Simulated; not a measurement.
CH$_{3}$Se$_{2}$, charge -1, singlet, geometry from GFN2-xTB (a state made from the parent by changing its charge) (a gas-phase anion, which may not be bound at this level); CAM-B3LYP/cc-pVDZ.

The program was given this input:
Input:
```yaml
crystal:
  periodic: [false, false, false]
  atoms:
    - {symbol: C, position_ang: [-2.10139081, -0.41470336, 0.07274637]}
    - {symbol: Se, position_ang: [-0.57385722, 0.81486359, -0.08153348]}
    - {symbol: Se, position_ang: [1.15377008, -0.68584014, 0.05986510]}
    - {symbol: H, position_ang: [-2.03402673, -0.93766532, 1.02503713]}
    - {symbol: H, position_ang: [-3.01751918, 0.17020105, 0.02080586]}
    - {symbol: H, position_ang: [-2.05714656, -1.13111290, -0.74559625]}
basis:
  gaussian:
    orbitals: cc-pVDZ
hamiltonian:
  xc: cam_b3lyp
total_charge: -1
```

What the program printed (banner, timings and long lists left out):

```
Functional definition: CAM-B3LYP
919 factors; integrals over basis functions are off by at most 1.0e-3 eV
266 factors; integrals over basis functions are off by at most 6.1e-6 eV
mean field evaluation 1: about -131789.5459 eV, gradient 2.2e1 eV
mean field evaluation 2: about -131789.8399 eV, gradient 2.0e1 eV
mean field evaluation 4: about -131790.9954 eV, gradient 4.8e-1 eV
mean field evaluation 8: about -131791.0254 eV, gradient 3.9e-2 eV
mean field evaluation 16: about -131791.0254 eV, gradient 2.3e-5 eV
mean field -131791.02544216 eV, -4843.2308538339 hartree, gradient 2.3e-5 eV, S^2 0.000000; 0 other end points of the search recorded, 0 dependent functions left out
reference -131791.02554544 eV, -4843.2308576293 hartree; 39, 39 occupied and 44, 44 virtual orbitals, 919 factors
Total energy: -131791.02554544 eV, -4843.2308576293 hartree
```
